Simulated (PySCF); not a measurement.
## MLi anions for M along the halogens

PBE0 with double-zeta basis sets in PySCF, for the lowest determinant that a PBE0 search found; no spin–orbit coupling. De refers to high-spin ground-configuration atoms (the charge goes to the atom of lower measured ionisation energy or higher electron affinity, which is not always the lowest computed limit). A positive dipole points towards Li; it is taken about the centre of mass and depends on that origin.

| M | basis | charged atom | state (unpaired electrons) | Re (Å) | ωe (cm⁻¹) | De (eV) | μ (D) |
| --- | --- | --- | --- | --- | --- | --- | --- |
| F | aug-cc-pVDZ | F− | doublet (σ ↑) | 1.638 | 772 | 2.85 | -7.94 |
| Br | aug-pcseg-1 | Br− | doublet (σ ↑) | 2.328 | 420 | 1.53 | -8.84 |
| I | aug-cc-pVDZ/aug-cc-pVDZ-PP | I− | doublet (σ ↑) | 2.576 | 352 | 1.25 | -9.09 |
| At | aug-cc-pVDZ/aug-cc-pVDZ-PP | At− | doublet (σ ↑) | 2.669 | 328 | n/a | -9.20 |

The shortest bond is that of LiF⁻ (1.638 Å), the longest that of LiAt⁻ (2.669 Å).

The rows differ in basis set, which adds steps of its own.

Down a group the atoms grow and get heavier, so bonds lengthen and wavenumbers fall; this series shows no clear exception.

Spin–orbit coupling is left out. For an ion De counts to the pair picked by the measured ionisation energies or electron affinities, which need not be the lowest pair at this level. The highest Kohn–Sham level is positive in some of these anions. Much of that is self-interaction error, but it also means that the finite basis helps to hold the extra electron. States were picked by a PBE0 search and need not be the measured ground states.
